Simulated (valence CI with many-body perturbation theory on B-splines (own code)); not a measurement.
Results of a calculation; reference values are marked as such.
**Basis-set convergence for At¹³⁺**

Level of theory: relativistic CI+MBPT: four valence electrons over a frozen Dirac-Fock core [Xe] 4f14, a basis of 7 s, 7 p, 8 d, 6 f, 4 g, 1 h functions for each j, with the one-electron correlation potential Σ1 (screened to all orders), the two-electron term Σ2, the three-electron term Σ3, Breit, model QED; selected single and double excitations, second order for the rest, scaled by the run's own slope (own B-spline code, finite nucleus).

No measured levels were compared; by estimate terms of the open shell hold to 2 to 4 % of their energy, and close levels can change places. Only levels of the ground parity were solved; by the run's estimate the other parity begins above the list, which can be wrong where configurations are misplaced.

The reference run has the lowest level (5d3/2^4) J=0 and an ionisation energy of 264.685 eV. Its largest variational space holds 20000 state functions.

Levels are named by their leading jj configuration (3d3/2^4 stands for four electrons in 3d with j = 3/2), which in mixed levels can hold well under half, so a name can repeat and another be missing. Letters in brackets count levels of one name in rising energy.

Changed runs:
A. basis 6 s, 6 p, 5 d, 5 f, 1 g
B. basis 5 s, 5 p, 4 d, 4 f

Excitation energies of the reference run in cm⁻¹, and shifts in cm⁻¹:

| Level | Reference | A | B |
| --- | --- | --- | --- |
| (5d3/2^3 5d5/2) J=1 | 28461 | -190 | -422 |
| (5d3/2^3 5d5/2) J=2 | 43229 | -181 | -218 |
| (5d3/2^3 5d5/2) J=4 | 46732 | +17 | +395 |
| (5d3/2^3 5d5/2) J=3 | 49519 | -102 | +101 |
| (5d3/2^2 5d5/2^2) J=0 [a] | 71428 | -118 | -214 |
| (5d3/2^2 5d5/2^2) J=4 [a] | 74822 | -145 | -8.3 |
| (5d3/2^2 5d5/2^2) J=2 [a] | 76869 | -2.9 | +599 |
| (5d3/2^2 5d5/2^2) J=3 [a] | 77836 | -100 | +312 |
| (5d3/2^2 5d5/2^2) J=5 | 84368 | -22 | +597 |
| (5d3/2^2 5d5/2^2) J=1 | 87385 | -22 | +522 |
| (5d3/2^2 5d5/2^2) J=6 | 89304 | +44 | +836 |
| (5d3/2^2 5d5/2^2) J=4 [b] | 94881 | +60 | +850 |
| Ionisation energy (eV) | 264.685 | -0.064 | -0.137 |

Run times: 3 timed runs behind this needed 60 to 92 s of wall time each, on one thread of Arm Neoverse V1. The hosts were shared with other jobs.
